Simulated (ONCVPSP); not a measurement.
## Pseudopotential generation for Ag: ONCV, PBE, scalar-relativistic.

ONCVPSP 4.0.1 input, shortened (lines: element, Z, core and valence counts, functional; n l f; lmax; l rc ep ncon nbas qcut; lloc lpopt rc5 dvloc0; l nproj debl; icmod fcfact rcfact), PBE, scalar-relativistic:

```
  Ag 47.00    8    1        4      upf
    1    0    2.00
    2    0    2.00
    2    1    6.00
    3    0    2.00
    3    1    6.00
    3    2   10.00
    4    0    2.00
    4    1    6.00
    4    2    9.50
    2
    0    1.40    0.08    4    7    5.00
    1    1.60    0.23    4    8    4.80
    2    1.40    0.00    5   10   13.00
    2    5    1.40    0.00
    0    2    3.90
    1    2    3.70
    2    0    0.70
    0    0.00    0.00
```

All-electron outer shells of the reference configuration (PBE, scalar-relativistic, ld1.x):

```tsv
shell	level (eV)	outermost node (bohr)	outermost maximum (bohr)
4d	-22.04	0.43	1.03
```

Does the generator finish with these settings?

No. ONCVPSP 4.0.1 stopped with "optimize: ERROR ps0norm > uunorm, code will stop": the continuity conditions at rc already need more norm inside rc than the all-electron wave has, so norm conservation cannot be met. It happened in the s channel.

The ONCVPSP run behind this lasted 0.35 s of wall time on one thread (processor not recorded).
